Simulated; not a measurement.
Basis sets compared for BeMeNp (C6H14Be). Total charge 0; singlet. Geometry PBE-D4/def2-SVP. The program on 4 threads of Intel Xeon 6975P-C on a shared host; times are rough, and most runs start from earlier orbitals.

```tsv
atom	x (Å)	y (Å)	z (Å)
Be1	1.3100	1.3621	0.0500
C2	1.7901	2.7964	-0.6838
C3	0.8272	-0.0807	0.7910
C4	-0.4504	-0.7467	0.2066
C5	-0.7791	-2.0428	0.9728
C6	-1.6387	0.2265	0.3279
C7	-0.2205	-1.0830	-1.2793
H8	1.0016	3.5808	-0.6340
H9	2.0292	2.6604	-1.7625
H10	2.6987	3.2360	-0.2149
H11	1.6690	-0.8144	0.7513
H12	0.6737	0.1017	1.8827
H13	0.0581	-2.7681	0.9036
H14	-1.6896	-2.5366	0.5710
H15	-0.9538	-1.8341	2.0487
H16	-1.8223	0.5044	1.3867
H17	-1.4517	1.1658	-0.2380
H18	-2.5739	-0.2196	-0.0711
H19	-0.0072	-0.1668	-1.8730
H20	0.6406	-1.7718	-1.4056
H21	-1.1111	-1.5696	-1.7299
```

Binding counts from free atoms (Be singlet, C triplet, H doublet) in the same basis, without a counterpoise term.

```tsv
level	functions	energy (Eh)	HOMO (eV)	LUMO (eV)	binding per atom (eV)	wall time
HF/STO-3G	49	-247.0508	-9.38	7.06	3.86	0.15 s
PBE-D4/def2-SVP	163	-251.2667	-6.24	-0.51	4.10	1 s
PBE0-D4/def2-SVP	163	-251.3272	-7.59	0.31	4.07	1.3 s
```

**Question.** Estimate the rows for HF/def2-TZVP, PBE-D4/def2-TZVP (with forces), PBE0-D4/def2-TZVP.

**Answer.** 
```
                         level  functions  energy (Eh)  HOMO (eV)  LUMO (eV)  binding per atom (eV)  wall time
                  HF/def2-TZVP        289    -250.0806     -10.71       1.68                   3.05      1.6 s
PBE-D4/def2-TZVP (with forces)        289    -251.5385      -6.28      -0.60                   4.07      2.2 s
             PBE0-D4/def2-TZVP        289    -251.5914      -7.57       0.10                   4.03        3 s
```
